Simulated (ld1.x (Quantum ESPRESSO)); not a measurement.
**LDA (PZ) PAW dataset for plutonium (Pu), scalar-relativistic all-electron reference.**

| Item | Value |
| --- | --- |
| Element | Pu |
| Generator | ld1.x (Quantum ESPRESSO) 7.5 |
| Type | PAW |
| Functional | LDA (PZ) |
| Relativity | scalar-relativistic |
| Frozen core | [Xe] 4f14 5d10 |
| Valence charge | 16 |
| Reference configuration | 5f6 6s2 6p6 6d0 7s2 7p0 |
| Partial waves | 6s (bound): rcut 2.10, rcutus 2.55 bohr; 7s (bound): rcut 2.10, rcutus 2.55 bohr; 6p (bound): rcut 2.45, rcutus 3.20 bohr; 7p (bound, empty): rcut 2.45, rcutus 3.20 bohr; 6d (bound, empty): rcut 2.40, rcutus 3.30 bohr; 6d channel at 4.65 Ry: rcut 2.40, rcutus 3.30 bohr; 5f (bound): rcut 1.10, rcutus 1.30 bohr; 5f channel at 0.2 Ry: rcut 1.10, rcutus 1.30 bohr |
| Local potential | all-electron potential smoothed inside 2.00 bohr (lloc = -1) |
| Core correction | Bessel-smoothed model core, default radius (core density twice the valence density) |
| Augmentation charge | PSQ, inside the norm-conserving radii |

Poles of the logarithmic derivatives, all-electron (AE) and pseudo (PS). s: poles at -3.6, 1.0 (AE) and -3.6, 1.0, 4.7 (PS) Ry. p: poles at -1.6, 2.3 (AE) and -1.8, -1.6, 1.6 (PS) Ry. d: poles at 0.4, 4.3 (AE) and 0.4, 4.3 (PS) Ry. f: poles at -0.1, 2.7 (AE) and -0.1, 2.7 (PS) Ry. Test radius 3.58 bohr.

* Configuration tests: test run stopped at test 1 of 9 (negative rho)
* Lowest eigenvalue of the overlap operator: -0.31 (p channel); it is negative, so in a basis up to 400 Ry S is not positive definite and the file is unfit for use
* Density cutoff estimated by the generator: 483 Ry

The ghost test of this file was not conclusive. Its overlap operator is not positive definite in a basis up to 400 Ry (lowest eigenvalue p -0.31), so the file is unfit for use: the generalised eigenproblem breaks down once the basis is large enough, and its test numbers describe a broken file.

Time and hardware: the run behind this took 2 s of wall time on one thread (processor not recorded).
